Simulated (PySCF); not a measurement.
Predicted microwave data (PBE0/pcSseg-1 in PySCF (dipole) on a GFN2-xTB geometry, gas phase) for one isomer of CH12N2Si4:

| Property | Result |
| --- | --- |
| Rotational constants | A = 1701, B = 742.6, C = 660.4 MHz |
| Dipole components | \|μa\| = 0.42 D, \|μb\| = 0.05 D, \|μc\| = 0.57 D |
| Inertial defect | -212.34 u·Å² |
| κ | -0.84 |

Question: Which candidate fits, each taken in the one conformer that was computed?
A. `[NH2:1][Si@@H:2]1[CH2:3][N:4]([SiH3:5])[SiH2:6][SiH2:7]1` with H–N1–Si2–C3 -48° and 175°, N1–Si2–C3–N4 -147°, Si2–C3–N4–Si5 -145°, C3–N4–Si6–Si7 -37°, N4–Si6–Si7–Si2 11°
B. `[SiH3:1][NH:2][Si@@H:3]1[CH2:4][SiH2:5][N:6]1[SiH3:7]` with Si1–N2–Si3–C4 169°
C. `[NH2:1][Si@@H:2]1[CH2:3][Si@@:4]([NH2:5])([SiH3:6])[SiH2:7]1` with H–N1–Si2–C3 -58° and 167°, C3–Si4–N5–H 78° and -58°, N1–Si2–C3–Si4 -101°, Si2–C3–Si4–N5 100°, C3–Si4–Si7–Si2 7°, N1–Si2–Si7–Si4 100°
D. `[NH2:1][Si@@H:2]1[CH2:3][Si@:4]([NH2:5])([SiH3:6])[SiH2:7]1` with H–N1–Si2–C3 -179° and 46°, C3–Si4–N5–H 60° and -78°
E. `[CH3:1][Si@@:2]1([NH2:3])[SiH2:4][SiH2:5][Si@H:6]1[NH2:7]` with C1–Si2–N3–H -43° and 177°, Si5–Si6–N7–H 42° and 179°

Answer: D. It is N[Si@@H]1C[Si@](N)([SiH3])[SiH2]1, an asymmetric top, point group C1. The candidates at the same level (rigid rotor, commonest isotopes):

```
                            SMILES  A (MHz)  B (MHz)  C (MHz)  μa (D)  μb (D)  μc (D)  Δ (u·Å²)  point group                        rotor
N[Si@@H]1C[Si@@](N)([SiH3])[SiH2]1     2018    684.5    669.2    1.75    1.65    0.82   -233.49           C1  near-prolate asymmetric top
   C[Si@@]1(N)[SiH2][SiH2][Si@H]1N     1307     1031    725.9    1.44    2.05    0.03   -180.54           C1               asymmetric top
    [SiH3]N[Si@@H]1C[SiH2]N1[SiH3]     1674    894.0    635.1    0.05    1.07    0.80    -71.41           C1               asymmetric top
  N[Si@@H]1CN([SiH3])[SiH2][SiH2]1     1778    868.6    635.9    1.51    1.37    0.08    -71.36           C1               asymmetric top
 N[Si@@H]1C[Si@](N)([SiH3])[SiH2]1     1701    742.6    660.4    0.42    0.05    0.57   -212.34           C1               asymmetric top
```

`C[Si@@]1(N)[SiH2][SiH2][Si@H]1N` has B 39 % too high; `N[Si@@H]1CN([SiH3])[SiH2][SiH2]1` has B 17 % too high; `N[Si@@H]1C[Si@@](N)([SiH3])[SiH2]1` has A 19 % too high; `[SiH3]N[Si@@H]1C[SiH2]N1[SiH3]` has B 20 % too high. No structure here is proved a minimum.

Time and hardware: 5 timed runs behind this (PBE0/pcSseg-1 NMR shielding; inputs of 19 atoms) needed 38 s to 2 min of wall time each (median 64 s), on one thread of various Arm Neoverse and Intel Xeon processors. The hosts were shared, so the times are rough.
